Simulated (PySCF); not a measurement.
**Adding and removing an electron: AtC**

PBE; PySCF, scalar-relativistic core potentials, basis sets At def2-SVPD with ECP60, C def2-SVPD. Neutral (UKS): doublet (π ↑), Re = 2.162 Å, ωe = 575 cm⁻¹, De = 3.19 eV, HOMO -4.97 eV, LUMO -4.69 eV.

AtC⁺ (UKS): singlet (closed shell), Re = 2.037 Å, ωe = 730 cm⁻¹. The energies at the minima are -300.35140 hartree for AtC and -300.04891 for AtC⁺.

Problem. Work out the adiabatic ionisation energy, without and with harmonic zero-point energies (1 hartree = 27.2114 eV, 1 eV = 8065.5 cm⁻¹), and the change of the bond length.

Solution. At PBE: 0.30249 hartree = 8.231 eV between the minima; the zero-point term (730.0 − 575.0)/2 cm⁻¹ = +0.010 eV makes it 8.241 eV. Re changes by -12.5 pm against the neutral. The electron leaves a π orbital, and the shorter bond of the ion fits an antibonding orbital, or a change in how ionic the bond is.

AtC⁻ (UKS): triplet (π ↑↑), Re = 2.378 Å, ωe = 370 cm⁻¹. The energies at the minima are -300.35140 hartree for AtC and -300.41517 for AtC⁻.

Problem. Work out the adiabatic electron affinity, without and with harmonic zero-point energies (1 hartree = 27.2114 eV, 1 eV = 8065.5 cm⁻¹), and the change of the bond length.

Solution. At PBE: 0.06377 hartree = 1.735 eV between the minima; the zero-point term (575.0 − 370.0)/2 cm⁻¹ = +0.013 eV makes it 1.748 eV. Re changes by +21.6 pm against the neutral. The electron enters a π orbital, and the longer bond of the ion fits an antibonding orbital, or a change in how ionic the bond is.

These are scalar-relativistic numbers at best; spin–orbit coupling would shift them, the dissociation energy most. The highest Kohn–Sham level is positive in this anion. Much of that is self-interaction error, but it also means that the finite basis helps to hold the extra electron. States were picked by a PBE0 search and need not be the measured ground states.
